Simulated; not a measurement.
`BB(C)C` + H–F → `CB(C)F` + BH₃ at 600 K and 1 bar (cleavage of the B–B bond).

Program: an electronic-structure code. Geometries: PBE0-D4/def2-TZVP. ΔE: electronic, gas phase. CCSD(T)/CBS adds triple-zeta CCSD(T) − MP2 to the extrapolated MP2 energy (def2 sets, frozen cores). This one scheme is used for every species.

```
 species  CCSD(T)/CBS energy (Eh)  H − E (kJ/mol)  S (J/(mol·K))
`BB(C)C`               -130.47941           314.2          413.9
     H–F               -100.39570            42.3          194.0
`CB(C)F`               -204.38401           260.4          388.7
     BH₃                -26.55200            91.5          217.3
```

H − E and S are ideal-gas, rigid-rotor, harmonic terms from PBE0-D4/def2-TZVP, for one conformer and one mirror image of each species. 1 Eh = 2625.50 kJ/mol, R = 8.31446 J/(mol·K).

Problem. By hand: ΔE, ΔH, ΔS and ΔG.

Solution. ΔE = (-204.38401) + (-26.55200) − (-130.47941) − (-100.39570) = -0.06090 Eh = -159.9 kJ/mol. Δ(H − E) = 260.4 + 91.5 − 314.2 − 42.3 = -4.6, so ΔH = -164.5 kJ/mol. ΔS = 388.7 + 217.3 − 413.9 − 194.0 = -1.9 J/(mol·K). ΔG = -164.5 − 600 × (-1.9)/1000 = -163.4 kJ/mol.

Problem. By hand: the equilibrium constant, and the temperature at which ΔG would vanish if ΔH and ΔS stayed fixed.

Solution. log₁₀ K = −ΔG/(RT ln 10) = 14.2. ΔG = 0 at ΔH/ΔS = 86579 K, far beyond where these terms or the molecules hold.

The number of gas molecules stays the same, so ΔS is small and ΔH decides. A doubt of 5 kJ/mol in ΔE shifts log₁₀ K by 0.4 here. Other conformers and mirror images would add mixing entropy, several J/(mol·K) or more a flexible species. Modes under 60 cm⁻¹, often nearly free rotors, make the harmonic entropy too high. These are equilibria of isolated gas molecules and say nothing of rates. Largest T1 diagnostic: 0.011 (customary marks: 0.02 for closed shells, 0.045 for open ones).

Wall times of runs on species here (2 to 12 atoms): PBE0-D4/def2-TZVP relaxation (4 runs), 0.76 to 30 s each; PBE0-D4/def2-TZVP vibrational analysis (4 runs), 1.2 s to 2.4 min each. They ran on 2 to 4 threads of Arm Neoverse V2 (where recorded). Some hosts were shared, so the times are rough. The program was a development build.
